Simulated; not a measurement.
All-electron atom: Sg1.75+ in [Rn] 5f14 7s2 6d(up 2, down 0.25) (fractional occupations, a model configuration). Method: scalar-relativistic Kohn-Sham, r2SCAN, spin-polarised, spherical densities, finite nucleus; meta-GGA in the generalised Kohn-Sham scheme; Fermi nuclear charge, rms radius 5.97 fm (estimated from 0.836 A^(1/3) + 0.57 fm); computed with a radial shooting solver on a logarithmic mesh with Libxc functionals.

Unscreened Slater integrals over Kohn-Sham orbitals (eV). They are taken over the spin-up orbitals.

integral     value
F0(6d,6d)   12.102
F2(6d,6d)   6.4223
F4(6d,6d)   4.2753
F0(6d,7s)   10.268
G2(6d,7s)   3.8343
F0(6d,5f)   15.173
F2(6d,5f)   4.4578
F4(6d,5f)   2.2263
G1(6d,5f)   1.8174
G3(6d,5f)   1.5147
G5(6d,5f)   1.1866
F0(7s,7s)   9.2874
F0(7s,5f)   11.787
G3(7s,5f)  0.59674
F0(5f,5f)   28.647
F2(5f,5f)   14.416
F4(5f,5f)   9.5181
F6(5f,5f)   7.0337

Derived for the open shells (J is the average intra-shell exchange parameter used in DFT+U). 6d: Racah B = F2/49 - 5 F4/441 = 0.08259 eV, C = 35 F4/441 = 0.3393 eV, C/B = 4.11, F4/F2 = 0.666, J = (F2 + F4)/14 = 0.7641 eV.

Cost: the calculation behind this needed 0.3 s of wall time on one thread (processor not recorded).
